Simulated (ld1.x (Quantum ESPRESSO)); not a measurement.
A failed generation for plutonium (Pu)

Input:

```
&input
   title='Pu', zed=94., rel=1, dft='PZ', iswitch=3,
   config='[Rn] 5f6 6d0 7s2 7p0',
   nld=4, rlderiv=4.05, eminld=-6.0, emaxld=5.0, deld=0.02
 /
 &inputp
   pseudotype=1, tm=.true., lloc=1,
   nlcc=.true.,
   file_pseudopw='Pu.pp', file_wfcaegen='ae.wfc', file_wfcncgen='nc.wfc'
 /
4
6S  1  0   2.00   0.00  2.02  2.02  0.0
6D  3  2   0.00   0.00  3.75  3.75  0.0
5F  4  3   6.00   0.00  1.20  1.20  0.0
6P  2  1   6.00   0.00  1.70  1.70  0.0
 &test
   configts(1)='5f6 6s2 6p6 6d0 7s2 7p0'
 /
```

```bash
ld1.x < Pu.in > Pu.out
```

End of the output:

```
     s(7P/7P) =  1.000000  <r> =   6.2244  <r2> =   44.5679  r(max) =   5.1126

     ------------------------ End of All-electron run ------------------------

     Computing logarithmic derivative in   4.05713

       Warning: n=2, l=0 expected 1 nodes, found 0
       Setting wfc to zero for this iteration
       (This warning will only be printed once per wavefunction)

 %%%%%%%%%%%%%%%%%%%%%%%%%%%%%%%%%%%%%%%%%%%%%%%%%%%%%%%%%%%%%%%%%%%%%%%%%%%%%%
     Error in routine run_pseudo (1):
     Errors in PS-KS equation
 %%%%%%%%%%%%%%%%%%%%%%%%%%%%%%%%%%%%%%%%%%%%%%%%%%%%%%%%%%%%%%%%%%%%%%%%%%%%%%

     stopping ...
```

Problem. Why did it fail, and what change makes it run?

Solution. The run stopped because the pseudo-atom solver did not find the valence states with the expected number of nodes, which is the usual sign of a ghost state. A run that differs only in the following succeeds: wave 6s (bound): rc 2.02 bohr becomes 6s (bound): rc 1.50 bohr. This is one of several that fit.

Time and hardware: of two timed runs behind this (1 unconverged or failed), the shorter lasted 0.76 s of wall time and the longer 4 s, on one thread (processor not recorded). The version of Quantum ESPRESSO was 7.5.
